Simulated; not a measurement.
Reactions of CH7ClOSi2, SMILES `[SiH3]OC[SiH2]Cl`.

Gas-phase electronic energies from the program, PBE0-D4/def2-TZVP geometries. CCSD(T)/CBS adds triple-zeta CCSD(T) − MP2 to the extrapolated MP2 energy (def2 sets, frozen cores). This one scheme is used for every species. DFT in def2-TZVPP. Elements past krypton have def2 core potentials. For Ge, Se, Sn outer-core shells are correlated without core-valence functions, which leaves a few kJ/mol of doubt a bond. Scalar relativity is left out up to krypton. One conformer a species, not always the lowest.

```csv
reaction,CCSD(T)/CBS(def2) (eV)
`[SiH3]OC[SiH2]Cl` + `O=C[SiH](O)Cl` → `O=C[SiH](Cl)O[SiH3]` + `OC[SiH2]Cl`,?
`[SiH3]OC[SiH2]Cl` + `[NH2][GeH3]` → `Cl[SiH2][NH][GeH3]` + `CO[SiH3]`,-0.91
`[SiH3]OC[SiH2]Cl` + `CCN` → `CCN[SiH2]Cl` + `CO[SiH3]`,-0.83
`[SiH3]OC[SiH2]Cl` + `[OH][SnH2][Cl]` → `[SiH3][O][SnH2][Cl]` + `OC[SiH2]Cl`,?
`[SiH3]OC[SiH2]Cl` + `S[Si](Cl)(Cl)Cl` → `Cl[SiH2]S[Si](Cl)(Cl)Cl` + `CO[SiH3]`,-0.79
`[SiH3]OC[SiH2]Cl` + SiH₄ → `[SiH3]C[SiH2]Cl` + `O[SiH3]`,-1.21
`[SiH3]OC[SiH2]Cl` + `C=CCN` → `C=CCN[SiH2]Cl` + `CO[SiH3]`,?
`[SiH3]OC[SiH2]Cl` + H–F → `FCO[SiH3]` + `[SiH3]Cl`,0.44
`[SiH3]OC[SiH2]Cl` + `[NH2][AlH][SeH]` → `[SiH3][NH][AlH][SeH]` + `OC[SiH2]Cl`,0.33
`[SiH3]OC[SiH2]Cl` + `NBO` → `OBN[SiH3]` + `OC[SiH2]Cl`,0.42
```

(1) Fill in the missing values. (Estimate.)

Largest T1 diagnostic: 0.014, for `O=C[SiH](O)Cl`.

Answers

(1) Computed: `[SiH3]OC[SiH2]Cl` + `O=C[SiH](O)Cl` → `O=C[SiH](Cl)O[SiH3]` + `OC[SiH2]Cl`: -0.17 eV; `[SiH3]OC[SiH2]Cl` + `[OH][SnH2][Cl]` → `[SiH3][O][SnH2][Cl]` + `OC[SiH2]Cl`: -0.18 eV; `[SiH3]OC[SiH2]Cl` + `C=CCN` → `C=CCN[SiH2]Cl` + `CO[SiH3]`: -0.88 eV.

Wall-clock times of runs on species here (2 to 14 atoms): PBE0-D4/def2-TZVPP single point (25 runs), 0.15 to 17 s each on 2 to 4 threads, plus one NVIDIA H100 GPU for 2 of the runs; PBE0-D4/def2-TZVP vibrational analysis (21 runs), 1.2 s to 3.5 min each on 2 to 4 threads. They ran on various AMD EPYC, Arm Neoverse and Intel Xeon processors (where recorded). Some hosts and some GPUs were shared, and the program was a development build.
